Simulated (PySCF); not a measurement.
CH6FNOSi, SMILES O[Si](N)(C)F. Heavy atoms are numbered as in [CH3:1][Si:2]([NH2:3])([OH:4])[F:5]. Hydrogens are named by the atom that carries them.

Coordinates come from a ωB97X-D3(BJ)/def2-SVP optimisation. This is a generated structure with no PubChem entry under its InChIKey; it may be hypothetical. The values are those of a single conformer.

Calculation: B3LYP/def2-TZVP run with PySCF.

ESP charges are fitted to the potential on shells at 1.4 to 2.0 van der Waals radii. Atomic charges (e), one atom of each kind:

```tsv
atom	Mulliken	ESP fit	meta-Löwdin
C1 (CH3)	-0.47	-0.75	-0.63
Si2	0.84	1.22	?
N3 (NH2)	-0.62	-1.10	?
O4 (OH)	-0.54	-0.72	?
F5	-0.35	-0.42	-0.53
H on C1	0.12	0.19	0.13
H on N3	0.23	0.40	0.24
H on O4	0.32	0.41	?
```

### Question
Fill in the missing entries. (An estimate is asked for; the answer gives what the named calculation found.)

### Answer

- Si2, meta-Löwdin: 1.44
- N3 (NH2), meta-Löwdin: -0.75
- O4 (OH), meta-Löwdin: -0.76
- H on O4, meta-Löwdin: 0.35

Computed Mayer and Wiberg (Löwdin basis) orders of the bonds:
```csv
bond,Mayer,Wiberg
C1–Si2,0.99,1.18
Si2–N3,1.16,1.54
Si2–O4,1.19,1.63
Si2–F5,1.04,1.61
```
